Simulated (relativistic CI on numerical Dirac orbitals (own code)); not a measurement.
## Forbidden lines of Es48+

Calculated at this level of theory: Dirac-Coulomb-Breit CI, KLI orbitals optimised for each configuration, QED by a radiative potential, unscaled Slater integrals (own radial code, finite nucleus).

Configuration list (outside the closed core [Ar] 3d10): 4s²4p⁶4d¹⁰4f⁵, 4s²4p⁶4d⁹4f⁶, 4s²4p⁶4d¹⁰4f⁴5s, 4s²4p⁵4d¹⁰4f⁶, 4s²4p⁶4d¹⁰4f⁴5p, 4s²4p⁶4d¹⁰4f³5s², 4s4p⁶4d¹⁰4f⁶, 4s²4p⁶4d¹⁰4f³5s5p, 4s²4p⁶4d¹⁰4f⁴5d, 4s²4p⁶4d¹⁰4f³5p², 4s²4p⁶4d¹⁰4f³5s5d, 4p⁶4d¹⁰4f⁷, 4s²4p⁵4d¹⁰4f⁴5s². Levels of other configurations are missing.

| λ vac (Å) | Lower | Upper | Type | A (s⁻¹) | log gf |
| --- | --- | --- | --- | --- | --- |
| 389.30 | 4s²4p⁶4d¹⁰4f⁵ ⁴G°5/2 [1] | 4s²4p⁶4d¹⁰4f⁵ ⁴P°5/2 [12] | M1 | 1.10e+04 | -5.82 |
| 464.23 | 4s²4p⁶4d¹⁰4f⁵ ⁶H°7/2 [2] | 4s²4p⁶4d¹⁰4f⁵ ⁴G°7/2 [24] | M1 | 5.47e+03 | -5.85 |
| 465.63 | 4s²4p⁶4d¹⁰4f⁵ ⁴F°3/2 [4] | 4s²4p⁶4d¹⁰4f⁵ ⁴P°3/2 [32] | M1 | 3.45e+04 | -5.35 |
| 483.63 | 4s²4p⁶4d¹⁰4f⁵ ⁶H°5/2 [3] | 4s²4p⁶4d¹⁰4f⁵ ²D°5/2 [25] | M1 | 7.21e+04 | -4.82 |
| 501.95 | 4s²4p⁶4d¹⁰4f⁵ ⁴F°3/2 [4] | 4s²4p⁶4d¹⁰4f⁵ ²D°5/2 [25] | M1 | 3.16e+04 | -5.15 |
| 514.12 | 4s²4p⁶4d¹⁰4f⁵ ⁶H°7/2 [2] | 4s²4p⁶4d¹⁰4f⁵ ²G°7/2 [22] | M1 | 3.18e+04 | -5.00 |
| 529.31 | 4s²4p⁶4d¹⁰4f⁵ ⁶H°9/2 [7] | 4s²4p⁶4d¹⁰4f⁵ ⁴I°11/2 [34] | M1 | 4.78e+03 | -5.62 |
| 550.66 | 4s²4p⁶4d¹⁰4f⁵ ⁶H°5/2 [3] | 4s²4p⁶4d¹⁰4f⁵ ²G°7/2 [22] | M1 | 1.01e+05 | -4.43 |
| 566.80 | 4s²4p⁶4d¹⁰4f⁵ ⁶H°7/2 [2] | 4s²4p⁶4d¹⁰4f⁵ ⁶F°5/2 [16] | M1 | 6.91e+04 | -4.70 |
| 570.81 | 4s²4p⁶4d¹⁰4f⁵ ⁴I°11/2 [8] | 4s²4p⁶4d¹⁰4f⁵ ⁴I°11/2 [34] | M1 | 1.51e+04 | -5.05 |
| 572.34 | 4s²4p⁶4d¹⁰4f⁵ ⁶H°5/2 [3] | 4s²4p⁶4d¹⁰4f⁵ ⁴F°3/2 [18] | M1 | 1.12e+04 | -5.66 |
| 574.05 | 4s²4p⁶4d¹⁰4f⁵ ⁶H°9/2 [7] | 4s²4p⁶4d¹⁰4f⁵ ⁶F°9/2 [26] | M1 | 1.49e+04 | -5.13 |
| 575.86 | 4s²4p⁶4d¹⁰4f⁵ ⁴F°3/2 [4] | 4s²4p⁶4d¹⁰4f⁵ ²P°1/2 [21] | M1 | 1.23e+05 | -4.91 |
| 587.85 | 4s²4p⁶4d¹⁰4f⁵ ⁶H°7/2 [2] | 4s²4p⁶4d¹⁰4f⁵ ⁶H°9/2 [15] | M1 | 1.75e+05 | -4.04 |
| 589.57 | 4s²4p⁶4d¹⁰4f⁵ ⁴L°13/2 [9] | 4s²4p⁶4d¹⁰4f⁵ ⁴I°11/2 [34] | M1 | 4.52e+03 | -5.55 |
| 594.88 | 4s²4p⁶4d¹⁰4f⁵ ⁴I°11/2 [8] | 4s²4p⁶4d¹⁰4f⁵ ⁴H°9/2 [30] | M1 | 1.05e+04 | -5.25 |
| 598.17 | 4s²4p⁶4d¹⁰4f⁵ ⁴F°3/2 [4] | 4s²4p⁶4d¹⁰4f⁵ ⁴F°3/2 [18] | M1 | 4.83e+04 | -4.98 |
| 601.30 | 4s²4p⁶4d¹⁰4f⁵ ⁶H°9/2 [7] | 4s²4p⁶4d¹⁰4f⁵ ⁴G°7/2 [24] | M1 | 5.92e+04 | -4.59 |
| 611.54 | 4s²4p⁶4d¹⁰4f⁵ ⁶H°5/2 [3] | 4s²4p⁶4d¹⁰4f⁵ ⁶F°5/2 [16] | M1 | 9.63e+04 | -4.49 |
| 628.47 | 4s²4p⁶4d¹⁰4f⁵ ⁴L°13/2 [9] | 4s²4p⁶4d¹⁰4f⁵ ⁴L°15/2 [27] | M1 | 4.36e+04 | -4.38 |
| 632.80 | 4s²4p⁶4d¹⁰4f⁵ ⁶F°1/2 [5] | 4s²4p⁶4d¹⁰4f⁵ ²P°1/2 [21] | M1 | 2.24e+04 | -5.57 |
| 640.69 | 4s²4p⁶4d¹⁰4f⁵ ²L°15/2 [6] | 4s²4p⁶4d¹⁰4f⁵ ⁴M°17/2 [23] | M1 | 6.74e+04 | -4.13 |
| 641.12 | 4s²4p⁶4d¹⁰4f⁵ ⁴F°3/2 [4] | 4s²4p⁶4d¹⁰4f⁵ ⁶F°5/2 [16] | M1 | 5.48e+04 | -4.69 |
| 646.14 | 4s²4p⁶4d¹⁰4f⁵ ⁴G°5/2 [1] | 4s²4p⁶4d¹⁰4f⁵ ⁴F°3/2 [4] | M1 | 5.17e+04 | -4.89 |
| 657.51 | 4s²4p⁶4d¹⁰4f⁵ ⁶F°7/2 [10] | 4s²4p⁶4d¹⁰4f⁵ ⁴H°9/2 [30] | M1 | 3.40e+04 | -4.66 |
| 659.83 | 4s²4p⁶4d¹⁰4f⁵ ⁶F°1/2 [5] | 4s²4p⁶4d¹⁰4f⁵ ⁴F°3/2 [18] | M1 | 8.13e+04 | -4.67 |
| 679.25 | 4s²4p⁶4d¹⁰4f⁵ ⁴G°5/2 [1] | 4s²4p⁶4d¹⁰4f⁵ ⁶H°5/2 [3] | M1 | 8.54e+04 | -4.45 |
| 692.28 | 4s²4p⁶4d¹⁰4f⁵ ⁶F°7/2 [10] | 4s²4p⁶4d¹⁰4f⁵ ⁶F°9/2 [26] | M1 | 2.46e+04 | -4.75 |
| 710.13 | 4s²4p⁶4d¹⁰4f⁵ ⁶F°7/2 [10] | 4s²4p⁶4d¹⁰4f⁵ ²D°5/2 [25] | M1 | 1.93e+04 | -5.06 |
| 719.01 | 4s²4p⁶4d¹⁰4f⁵ ²L°15/2 [6] | 4s²4p⁶4d¹⁰4f⁵ ⁴M°15/2 [17] | M1 | 7.79e+04 | -4.01 |
| 721.19 | 4s²4p⁶4d¹⁰4f⁵ ⁶H°9/2 [7] | 4s²4p⁶4d¹⁰4f⁵ ⁶H°11/2 [19] | M1 | 6.04e+04 | -4.25 |
| 732.30 | 4s²4p⁶4d¹⁰4f⁵ ⁶F°7/2 [10] | 4s²4p⁶4d¹⁰4f⁵ ⁴G°7/2 [24] | M1 | 8.08e+03 | -5.28 |
| 738.09 | 4s²4p⁶4d¹⁰4f⁵ ⁴G°9/2 [11] | 4s²4p⁶4d¹⁰4f⁵ ⁴I°11/2 [34] | M1 | 7.07e+03 | -5.16 |
| 744.52 | 4s²4p⁶4d¹⁰4f⁵ ⁴G°5/2 [1] | 4s²4p⁶4d¹⁰4f⁵ ⁶H°7/2 [2] | M1 | 9.81e+04 | -4.19 |
| 762.41 | 4s²4p⁶4d¹⁰4f⁵ ⁴I°11/2 [8] | 4s²4p⁶4d¹⁰4f⁵ ⁴L°13/2 [20] | M1 | 2.76e+04 | -4.47 |
| 796.26 | 4s²4p⁶4d¹⁰4f⁵ ⁴L°13/2 [9] | 4s²4p⁶4d¹⁰4f⁵ ⁴L°13/2 [20] | M1 | 4.93e+04 | -4.18 |
| 800.49 | 4s²4p⁶4d¹⁰4f⁵ ⁴I°11/2 [8] | 4s²4p⁶4d¹⁰4f⁵ ⁶H°11/2 [19] | M1 | 3.51e+04 | -4.39 |
| 826.42 | 4s²4p⁶4d¹⁰4f⁵ ⁶H°9/2 [7] | 4s²4p⁶4d¹⁰4f⁵ ⁶H°9/2 [15] | M1 | 1.84e+04 | -4.72 |
| 828.09 | 4s²4p⁶4d¹⁰4f⁵ ⁴G°9/2 [11] | 4s²4p⁶4d¹⁰4f⁵ ⁶F°9/2 [26] | M1 | 3.00e+04 | -4.51 |
| 864.66 | 4s²4p⁶4d¹⁰4f⁵ ⁶F°7/2 [10] | 4s²4p⁶4d¹⁰4f⁵ ²G°7/2 [22] | M1 | 1.67e+04 | -4.82 |
| 867.49 | 4s²4p⁶4d¹⁰4f⁵ ⁴L°13/2 [9] | 4s²4p⁶4d¹⁰4f⁵ ⁴M°15/2 [17] | M1 | 9.70e+03 | -4.76 |
| 975.15 | 4s²4p⁶4d¹⁰4f⁵ ⁶H°7/2 [2] | 4s²4p⁶4d¹⁰4f⁵ ⁴G°9/2 [11] | M1 | 3.78e+03 | -5.27 |
| 979.35 | 4s²4p⁶4d¹⁰4f⁵ ⁴F°3/2 [4] | 4s²4p⁶4d¹⁰4f⁵ ⁴P°5/2 [12] | M1 | 6.12e+03 | -5.28 |
| 1516.3 | 4s²4p⁶4d¹⁰4f⁵ ⁶H°5/2 [3] | 4s²4p⁶4d¹⁰4f⁵ ⁶F°7/2 [10] | M1 | 6.41e+03 | -4.75 |
| 2036.4 | 4s²4p⁶4d¹⁰4f⁵ ⁶H°7/2 [2] | 4s²4p⁶4d¹⁰4f⁵ ⁶H°9/2 [7] | M1 | 3.46e+03 | -4.67 |

Terms are leading LS components. Brackets give the number of a level in order of energy, since labels repeat. The list gives strong lines, with weight on those to low levels, among the lowest 400 of 9793 levels, so that lines to higher ones, which can be the strongest, are missing. Levels whose partners in the same complex of configurations lie outside the list can be far off, and so can their lines. Rates are taken at the computed energies, electric ones in the length gauge.

At this charge energies of transitions that change n are usually good to better than 1 %, and those within a shell (Δn = 0) to a few per cent.

LS names give the leading component of a level, which can be under half, so a name can repeat, a term be missing and a line seem to break the LS rules.

Run time: the calculation behind this took 12 s on one thread (processor not recorded).
